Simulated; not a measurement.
Two members of one family (Oligo(thienothiophene)), computed with an electronic-structure code in the gas phase. Binding counts from free atoms in the multiplicity of their measured ground term, without zero-point energy. Sets without diffuse functions give affinities that are too small. A dash marks a value that wasn't run or was left out as unsound. The structures are stationary points that may keep the symmetry of their start.

First: c1cc2sc(-c3cc4sc(-c5cc6sc(-c7cc8sccc8s7)cc6s5)cc4s3)cc2s1 (singlet, charge 0, r2SCAN-D4/def2-SVP geometry).

Cartesian coordinates in Å:
```
C -0.058 11.367 -0.345
C 0.825 10.562 0.337
C 0.513 9.191 0.140
S 1.185 7.686 0.682
C -0.034 6.771 -0.205
C -0.023 5.334 -0.158
C 0.855 4.499 0.524
C 0.541 3.137 0.324
S 1.213 1.632 0.869
C -0.006 0.718 -0.022
C 0.006 -0.718 0.025
C 0.885 -1.554 0.704
C 0.571 -2.915 0.505
S 1.243 -4.420 1.046
C 0.023 -5.334 0.160
C 0.035 -6.771 0.206
C 0.911 -7.605 0.886
C 0.598 -8.969 0.685
S 1.264 -10.479 1.224
C 0.059 -11.367 0.340
C -0.822 -10.562 -0.343
C -0.511 -9.190 -0.144
S -1.181 -7.686 -0.687
C -0.858 -4.497 -0.519
C -0.543 -3.137 -0.320
S -1.216 -1.632 -0.862
C -0.884 1.554 -0.704
C -0.571 2.914 -0.504
S -1.241 4.420 -1.048
C -0.914 7.605 -0.884
C -0.599 8.969 -0.686
S -1.266 10.478 -1.223
H -0.070 12.457 -0.382
H 1.647 10.947 0.941
H 1.680 4.872 1.134
H 1.712 -1.181 1.311
H 1.735 -7.232 1.498
H 0.072 -12.457 0.377
H -1.642 -10.946 -0.951
H -1.685 -4.871 -1.126
H -1.709 1.181 -1.313
H -1.740 7.231 -1.493
```

```json
{"level": "PBE-D4/def2-SVP", "HOMO (eV)": "-4.48", "LUMO (eV)": "-2.82", "gap (eV)": "1.66", "vertical IE (eV)": "5.91", "vertical EA (eV)": "1.50", "vertical triplet (eV)": "1.54", "binding per atom (eV)": "5.61"}
{"level": "r2SCAN-D4/def2-SVP", "HOMO (eV)": "-4.68", "LUMO (eV)": "-2.90", "gap (eV)": "1.78", "vertical IE (eV)": "–", "vertical EA (eV)": "–", "vertical triplet (eV)": "–", "binding per atom (eV)": "5.37"}
{"level": "PBE0-D4/def2-SVP", "HOMO (eV)": "-5.26", "LUMO (eV)": "-2.37", "gap (eV)": "2.89", "vertical IE (eV)": "6.23", "vertical EA (eV)": "1.47", "vertical triplet (eV)": "1.77", "binding per atom (eV)": "5.44"}
```

Second: c1cc2sc(-c3cc4sc(-c5cc6sc(-c7cc8sc(-c9cc%10sccc%10s9)cc8s7)cc6s5)cc4s3)cc2s1 (singlet, charge 0, r2SCAN-D4/def2-SVP geometry).

Cartesian coordinates in Å:
```
C 6.584 0.489 -12.797
C 5.455 -0.229 -12.474
C 5.106 -0.037 -11.112
S 3.847 -0.617 -10.071
C 4.478 0.315 -8.714
C 3.826 0.266 -7.430
C 4.358 0.608 -6.191
C 3.413 0.447 -5.157
S 3.425 0.676 -3.436
C 1.750 0.136 -3.308
C 1.107 0.092 -2.026
C 1.634 0.420 -0.779
C 0.685 0.249 0.249
S 0.686 0.476 1.969
C -0.990 -0.061 2.086
C -1.657 -0.109 3.359
C -3.013 -0.323 3.598
C -3.306 -0.313 4.975
S -4.748 -0.502 5.925
C -3.842 -0.281 7.423
C -4.529 -0.334 8.686
C -5.880 -0.546 8.926
C -6.173 -0.530 10.310
S -7.607 -0.724 11.267
C -6.701 -0.506 12.735
C -5.358 -0.293 12.521
C -5.059 -0.307 11.134
S -3.622 -0.113 10.183
C -2.490 -0.068 7.183
C -2.193 -0.088 5.805
S -0.754 0.099 4.857
C -1.516 -0.392 0.839
C -0.570 -0.211 -0.188
S -0.575 -0.434 -1.909
C 1.219 -0.205 -4.549
C 2.160 -0.026 -5.585
S 2.146 -0.252 -7.304
C 5.620 1.028 -9.060
C 5.972 0.820 -10.413
S 7.230 1.397 -11.461
H 7.086 0.538 -13.764
H 4.913 -0.855 -13.186
H 5.392 0.930 -6.058
H 2.660 0.765 -0.640
H -3.744 -0.461 2.800
H -6.609 -0.704 8.130
H -7.222 -0.549 13.691
H -4.637 -0.135 13.325
H -1.762 0.092 7.982
H -2.533 -0.760 0.700
H 0.197 -0.565 -4.682
H 6.143 1.686 -8.364
```

**Question.** What does the change do? Estimate second minus first.

**Answer.** 
| level | Δ HOMO (eV) | Δ LUMO (eV) | Δ gap (eV) | Δ vertical IE (eV) | Δ vertical EA (eV) | Δ vertical triplet (eV) | Δ binding per atom (eV) |
| --- | --- | --- | --- | --- | --- | --- | --- |
| PBE-D4/def2-SVP | 0.05 | -0.08 | -0.14 | -0.22 | 0.24 | -0.11 | 0.03 |
| r2SCAN-D4/def2-SVP | 0.06 | -0.09 | -0.15 | – | – | – | 0.03 |
| PBE0-D4/def2-SVP | 0.07 | -0.10 | -0.17 | -0.18 | 0.21 | -0.07 | 0.03 |

Wall-clock times with 42 to 52 atoms in the input: r2SCAN-D4/def2-SVP single point (2 runs), 14 to 17 s each; PBE-D4/def2-SVP single point (8 runs), 13 to 21 s each; PBE0-D4/def2-SVP single point (8 runs), 14 to 26 s each; r2SCAN-D4/def2-SVP relaxation (2 runs), 46 to 59 s each. They ran on one NVIDIA H100 GPU, with 2 threads of AMD EPYC 7R13. Launch command: `dft run in.yaml --threads 2 --pin off --events-out ev --progress --plain --max-ram 32768MiB --backend cuda --devices 0, --max-vram 18GiB`. The times give a sense of scale, and aren't a controlled comparison. The hosts and some GPUs were shared, and the program was a development build.
